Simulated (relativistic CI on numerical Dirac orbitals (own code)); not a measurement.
**Mt93+: q coefficients and field-shift factors**

These numbers are calculated, not measured: Dirac-Coulomb-Breit CI, KLI orbitals optimised for each configuration, derivatives by finite differences, unscaled Slater integrals, QED left out (own radial code, finite nucleus).

Configuration list (outside the closed core [Ne]): 3s²3p⁴, 3s²3p³3d, 3s3p⁵, 3s²3p²3d², 3p⁶, 3s3p⁴3d, 3p⁴3d², 3s3p³3d². Levels of other configurations are missing.

With x = (α/α₀)² − 1 an excitation energy changes as ω = ω₀ + qx; K = 2q/ω₀ is the relative enhancement. Terms are leading LS components, so labels can repeat. The field-shift factor is F = δν/δ⟨r²⟩ for the transition from the lowest level.

Lowest level 3s²3p⁴ ³P2.

| Level | ω₀ (cm⁻¹) | q (cm⁻¹) | K | F (GHz/fm²) |
| --- | --- | --- | --- | --- |
| 3s²3p⁴ ¹S0 | 269717 | 32510 | 0.241 | 46.1 |
| 3s²3p³3d ³D°2 | 3196762 | 386100 | 0.242 | 652 |
| 3s²3p³3d ³F°3 | 3313524 | 375800 | 0.227 | 673 |
| 3s²3p³3d ³D°1 | 3323288 | 402100 | 0.242 | 616 |
| 3s²3p³3d ³P°0 | 3327467 | 422400 | 0.254 | 644 |
| 3s²3p²3d² ³F2 | 6518417 | 803000 | 0.246 | 1260 |
| 3s²3p²3d² ³P0 | 6880717 | 860600 | 0.25 | 1280 |
| 3s²3p³3d ³F°4 | 7064449 | 4.403e+06 | 1.25 | 1540 |
| 3s²3p³3d ³D°2 | 7197722 | 4.447e+06 | 1.24 | 1420 |
| 3s²3p³3d ³D°3 | 7423873 | 4.45e+06 | 1.2 | 1490 |
| 3s²3p³3d ³D°1 | 7588013 | 4.478e+06 | 1.18 | 1510 |
| 3s²3p²3d² ³F3 | 10472761 | 4.848e+06 | 0.926 | 2080 |
| 3s²3p²3d² ³P2 | 10618840 | 4.852e+06 | 0.914 | 2090 |
| 3s²3p²3d² ¹G4 | 10660194 | 4.817e+06 | 0.904 | 2110 |
| 3s²3p²3d² ³P1 | 10707565 | 4.889e+06 | 0.913 | 2100 |
| 3s²3p²3d² ³F4 | 14536148 | 8.89e+06 | 1.22 | 2920 |
| 3s²3p²3d² ³P2 | 14678212 | 8.919e+06 | 1.22 | 2930 |
| 3s²3p²3d² ³P0 | 15024657 | 8.947e+06 | 1.19 | 2930 |
| 3s²3p⁴ ³P1 | 20431779 | 3.487e+07 | 3.41 | -53100 |
| 3s²3p⁴ ¹D2 | 20535863 | 3.483e+07 | 3.39 | -53200 |
| 3s3p⁵ ³P°2 | 23322582 | 3.544e+07 | 3.04 | -202000 |
| 3s²3p³3d ⁵D°1 | 23395342 | 3.524e+07 | 3.01 | -84500 |
| 3s²3p³3d ³F°2 | 23479379 | 3.522e+07 | 3 | -72000 |

At this charge energies of transitions that change n are usually good to better than 1 %, and those within a shell (Δn = 0) to a few per cent.
